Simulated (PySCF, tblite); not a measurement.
Isomers of C2H8F3NSi2, one GFN2-xTB conformer each. Single-point energies are computed at PBE0/pcSseg-1 (PySCF, gas phase, no added dispersion term), electronic only.

**Question.** Rank them by PBE0/pcSseg-1 energy, lowest first (kJ/mol).
A. `[NH2:1][Si@@H:2]([CH2:3][SiH3:4])[C:5]([F:6])([F:7])[F:8]` with H–N1–Si2–C3 -155° and 59°, N1–Si2–C3–Si4 167°
B. `[CH3:1][N:2]([SiH3:3])[CH2:4][Si:5]([F:6])([F:7])[F:8]` with C1–N2–C4–Si5 63°
C. `[F:1][C:2]([F:3])([F:4])[CH2:5][N:6]([SiH3:7])[SiH3:8]` with C2–C5–N6–Si7 -82°
D. `[NH2:1][SiH2:2][CH2:3][SiH2:4][C:5]([F:6])([F:7])[F:8]` with H–N1–Si2–C3 62° and -164°, N1–Si2–C3–Si4 -50°, Si2–C3–Si4–C5 -49°
E. `[CH3:1][N:2]([SiH3:3])[SiH2:4][C:5]([F:6])([F:7])[F:8]` with C1–N2–Si4–C5 -177°
F. `[F:1][SiH2:2][NH:3][SiH2:4][CH2:5][CH:6]([F:7])[F:8]` with F1–Si2–N3–Si4 -16°, Si2–N3–Si4–C5 177°, N3–Si4–C5–C6 66°, Si4–C5–C6–F7 -64°
G. `[CH3:1][Si@H:2]([SiH2:3][NH2:4])[C:5]([F:6])([F:7])[F:8]` with C1–Si2–Si3–N4 66°, Si2–Si3–N4–H -169° and 53°
H. `[CH3:1][NH:2][SiH2:3][SiH2:4][C:5]([F:6])([F:7])[F:8]` with C1–N2–Si3–Si4 57°, N2–Si3–Si4–C5 180°
I. `[CH3:1][SiH2:2][Si@H:3]([NH2:4])[C:5]([F:6])([F:7])[F:8]` with C1–Si2–Si3–N4 49°, Si2–Si3–N4–H 61° and -153°

**Answer.** B (0.0), F (199.2), A (381.4), I (386.7), D (388.3), G (394.9), C (410.0), E (433.9), H (472.3).

As drawn, the lowest has an Si–F bond, which the highest lacks; the highest has an N–H bond, two fluorines on one carbon and an Si–Si bond, which the lowest lacks. Neighbours about 10 kJ/mol apart or less (N[Si@@H](C[SiH3])C(F)(F)F and C[SiH2][Si@H](N)C(F)(F)F; C[SiH2][Si@H](N)C(F)(F)F and N[SiH2]C[SiH2]C(F)(F)F; N[SiH2]C[SiH2]C(F)(F)F and C[Si@H]([SiH2]N)C(F)(F)F) can change places with a better method, another conformer or zero-point energy. GFN2-xTB itself gives, in the same order: 0.0, 201.0, 491.3, 511.5, 491.3, 513.2, 350.9, 389.7, 498.9. Both levels put the same isomer lowest; measured from each level's own lowest isomer, the values differ by up to 124.8 kJ/mol (C[SiH2][Si@H](N)C(F)(F)F: 511.5 against 386.7).

**Question.** Which frontier levels, dipoles and rotational constants go with these structures?

**Answer.** 
| SMILES | HOMO (eV, PBE0/pcSseg-1) | LUMO (eV) | dipole (D) | A, B, C (MHz) |
| --- | --- | --- | --- | --- |
| CN([SiH3])C[Si](F)(F)F | -6.81 | 0.04 | 2.63 | 2364, 840.2, 765.3 |
| F[SiH2]N[SiH2]CC(F)F | -7.73 | 0.35 | 0.22 | 3621, 558.6, 500.0 |
| N[Si@@H](C[SiH3])C(F)(F)F | -7.79 | 0.33 | 3.54 | 1799, 1021, 770.7 |
| C[SiH2][Si@H](N)C(F)(F)F | -7.65 | -0.41 | 3.16 | 1910, 925.4, 825.2 |
| N[SiH2]C[SiH2]C(F)(F)F | -7.54 | 0.12 | 2.21 | 2151, 875.0, 803.1 |
| C[Si@H]([SiH2]N)C(F)(F)F | -7.60 | -0.70 | 3.92 | 2167, 833.0, 707.6 |
| FC(F)(F)CN([SiH3])[SiH3] | -7.48 | -0.01 | 1.75 | 1958, 1056, 814.4 |
| CN([SiH3])[SiH2]C(F)(F)F | -7.27 | 0.02 | 3.11 | 2230, 953.8, 773.8 |
| CN[SiH2][SiH2]C(F)(F)F | -7.06 | -0.85 | 4.12 | 3016, 638.4, 599.3 |

**Question.** What happens when harmonic zero-point energies from GFN2-xTB frequencies are added?

**Answer.** 
```
                   SMILES  ZPE (kJ/mol)  electronic (kJ/mol)  with ZPE (kJ/mol)
   CN([SiH3])C[Si](F)(F)F         271.7                  0.0                0.0
     F[SiH2]N[SiH2]CC(F)F         264.2                199.2              191.6
N[Si@@H](C[SiH3])C(F)(F)F         256.4                381.4              366.2
 C[SiH2][Si@H](N)C(F)(F)F         261.6                386.7              376.6
   N[SiH2]C[SiH2]C(F)(F)F         257.6                388.3              374.2
 C[Si@H]([SiH2]N)C(F)(F)F         261.4                394.9              384.6
 FC(F)(F)CN([SiH3])[SiH3]         250.7                410.0              389.0
 CN([SiH3])[SiH2]C(F)(F)F         254.7                433.9              416.9
   CN[SiH2][SiH2]C(F)(F)F         259.4                472.3              460.1
```

The zero-point energies span 21.0 kJ/mol. The lowest isomer stays, but the order above it changes.

Wall-clock times with 16 atoms in the input: PBE0/pcSseg-1 NMR shielding in PySCF (9 runs), 33 to 66 s each. They ran on one thread of Arm Neoverse N1 or Arm Neoverse V1. The hosts were shared, so the times are rough.
